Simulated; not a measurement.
Values are calculated unless marked as measured or tabulated.
All-electron atom: Ho I in [Xe] 4f11 6s1.75 6p0.25 (fractional occupations, a model configuration). Code: a radial shooting solver on a logarithmic mesh with Libxc functionals. Model: scalar-relativistic Kohn-Sham, PBE, spin-unpolarised, spherical densities, point nucleus.

Normalised radial functions P(r) = r R(r), r in bohr:

r               4d
0.0007464   0.0000
0.001028    0.0000
0.001427    0.0000
0.001965    0.0001
0.002728    0.0002
0.003757    0.0004
0.005173    0.0010
0.007182    0.0024
0.00989     0.0056
0.01373     0.0134
0.01891     0.0303
0.02625     0.0674
0.03614     0.1395
0.04978     0.2677
0.0691      0.4689
0.09516     0.6970
0.1321      0.8272
0.1819      0.6356
0.2505     -0.0018
0.3478     -0.8857
0.4789     -1.4150
0.6648     -1.2641
0.9156     -0.7212
1.261      -0.2625
1.75       -0.0540
2.41       -0.0059
3.346      -0.0002
4.608      0.0000
6.397      0.0000
8.809      0.0000
12.13      0.0000
16.84       0.0000

4d: eigenvalue -159.54 eV, 1 radial node at r = 0.250 bohr, <r> = 0.596 bohr, 90 % of the charge inside 0.897 bohr.

Run time: the run behind this took 0.26 s of wall time on one thread of Arm Neoverse N1. The host was shared with other jobs.
